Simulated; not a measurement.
The numbers below are computed, except where a source is named.
Coulomb parameter of the 6d shell of the lawrencium ion Lr+ in the model configuration [Rn] 5f14 6d1 7s1, as a second difference U = [E(n + 0.5) + E(n - 0.5) - 2 E(n)] / (0.5)^2 with all orbitals relaxed. "Bare": the charge of the atom changes with n. "Screened": the 7s shell takes up the change at fixed total charge, which measures U(6d,6d) + U(7s,7s) - 2 U(6d,7s). Code: a radial shooting solver on a logarithmic mesh with Libxc functionals. Model: scalar-relativistic Kohn-Sham, r2SCAN, spin-unpolarised, spherical densities, finite nucleus; meta-GGA in the generalised Kohn-Sham scheme; Fermi nuclear charge, rms radius 5.95 fm (estimated from 0.836 A^(1/3) + 0.57 fm).

case                   configuration  E - E(n) (eV)
start              [Rn] 5f14 6d1 7s1          0.000
bare +0.5        [Rn] 5f14 6d1.5 7s1         -2.731
bare -0.5        [Rn] 5f14 6d0.5 7s1          4.532
screened +0.5  [Rn] 5f14 6d1.5 7s0.5          1.765
screened -0.5  [Rn] 5f14 6d0.5 7s1.5         -1.803

U(bare) = 7.204 eV, U(screened by 7s) = -0.149 eV, against the Slater integral F0(6d,6d) = 9.048 eV with frozen orbitals.

Time and hardware: 5 timed runs behind this took 0.26 to 0.35 s of wall time each (median 0.29 s), on one thread (processor not recorded).
